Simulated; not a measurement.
Cl3+, configuration [Ne] 3s2 3p2.

All-electron calculation, non-relativistic Kohn-Sham, SOGGA, spin-unpolarised, spherical densities, point nucleus. Program: a radial shooting solver on a logarithmic mesh with Libxc functionals.

Energy parts (eV):
total: -12417.095
kinetic: 12404.038
electron-nucleus: -28970.819
Hartree: 4854.419
exchange-correlation: -704.733

Orbitals (lengths in bohr, moments of r in powers of bohr; r(max) is where P^2 peaks; r(90%) holds 90 % of the orbital's charge):
orbital	occ.	eigenvalue (eV)	<1/r>	<r^4>	r(90%)	r(max)
1s	2	-2782.235	16.53	0.0003258	0.163	0.05997
2s	2	-295.1724	3.288	0.1001	0.697	0.3638
2p	6	-236.2149	3.204	0.08982	0.674	0.3020
3s	2	-58.4634	0.9872	7.875	2.08	1.233
3p	2	-44.9609	0.8912	11.64	2.29	1.311

The highest occupied level is 3p at -44.961 eV. Summed over all electrons, <r^2> = 11.56 bohr^2, which gives a Langevin (diamagnetic) susceptibility term of -9.16 x 10^-6 cm^3/mol. Virial ratio -V/T = 2.00105. The density falls to 0.001 e/bohr^3 at r = 3.06 bohr.

The calculation behind this took 0.08 s (wall time) on one thread (processor not recorded).
